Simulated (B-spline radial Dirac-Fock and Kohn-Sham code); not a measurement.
## Form factor and incoherent scattering function of Pr⁴⁶⁺

System: praseodymium as Pr⁴⁶⁺, configuration [Ne] 3s2 3p1.

The run's input, task.json:

```json
{"items": [{
  "Z": 59,
  "q": 46,
  "cfg": [[1, 0, 2], [2, 0, 2], [2, 1, 6], [3, 0, 2], [3, 1, 1]],
  "A": 141,
  "rrms": 4.8919,
  "do": ["scatter"],
  "s": [0.0, 0.05, 0.06, 0.07, 0.09, 0.11, 0.13, 0.16, 0.2, 0.25, 0.31, 0.39, 0.48, 0.6, 0.74, 0.92, 1.14, 1.42, 1.76, 2.19, 2.71, 3.36, 4.17],
  "pz": [0, 0.1, 0.14, 0.21, 0.3, 0.44, 0.63, 0.92, 1.3, 1.9, 2.8, 4.0, 5.8, 8.4, 12.0, 18.0, 25.0, 37.0, 53.0, 77.0, 110.0],
  "hv_scatter": [2000, 5000, 8047.8, 10000, 17479.3, 20000, 30000, 50000]
}]}
```

Command: `python xray_run.py task.json out`

Calculated with a radial B-spline solver, using relativistic Hartree-Fock (Dirac-Fock) wave functions, averaged over the configuration. f₀ is the Fourier transform of the spherical electron density, S the Waller-Hartree incoherent function, and s = sin θ/λ.

```tsv
s (Å⁻¹)	f₀	S
0	13.000	0.000
0.05	12.995	0.008
0.06	12.992	0.011
0.07	12.990	0.015
0.09	12.983	0.025
0.11	12.975	0.037
0.13	12.965	0.051
0.16	12.947	0.078
0.2	12.917	0.121
0.25	12.871	0.187
0.31	12.802	0.285
0.39	12.690	0.443
0.48	12.536	0.655
0.6	12.290	0.983
0.74	11.952	1.414
0.92	11.454	2.007
1.14	10.782	2.736
1.42	9.892	3.593
1.76	8.850	4.481
2.19	7.696	5.411
2.71	6.574	6.385
3.36	5.468	7.476
4.17	4.328	8.636
```

f₀ starts at the number of electrons, 13, and has fallen to half at s ≈ 2.75 Å⁻¹. The sum of ⟨r²⟩ over the electrons is 0.2838 bohr².
